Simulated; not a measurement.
Relaxation path of Sb2Cl4 (start arrangement: two intended bridges, folded). Method: B3LYP (VWN5)-D3(BJ)/def2-TZVP with def2 ECPs, restricted.

```xyz
6

Sb    -0.2669    -0.3499    -1.4460
Sb    -0.2669    -0.3499     1.4460
Cl    -0.2669    -0.3499    -3.8560
Cl    -0.2669    -0.3499     3.8560
Cl     1.8973    -0.3499     0.0000
Cl    -0.8296     1.7494     0.0000
```
Charge 0, spin multiplicity 1.

Energy above the end point at the optimiser's evaluations (trial steps that it rejected included):

```
evaluation  kcal/mol
----------  --------
1              63.17
2              47.73
3              42.77
4              39.51
6              32.26
7              28.13
8              23.82
9              19.75
10             15.80
11             11.85
13              5.90
14              3.76
15              2.13
16              1.67
17              0.68
18              0.45
20              0.01
21              0.02
22              0.00
23              0.00
```

Distances along the way (Å):

```csv
evaluation,Sb1–Sb2
1,2.89
5,3.18
9,2.92
14,2.78
18,2.73
23,2.73
```

Outcome: the molecule changes shape but keeps both bridges and the 6 Sb–Cl bonds of the start (2 terminal Cl, 2 bridging Cl, each Sb with 3 Cl neighbours), and the Sb–Sb distance of 2.73 Å is also within bonding range; first-order saddle, 143i cm⁻¹ (C2v). Spin–orbit coupling is left out, which matters for heavy atoms. The symmetry of the start probably held the run here. Following the imaginary mode down leads 23.3 kcal/mol lower, to a minimum (three-dimensional, 5 bonds (4 Cl with 1 neighbour, 2 Sb with 3 neighbours) [Cl][Sb]([Cl])[Sb]([Cl])[Cl]; C2h).
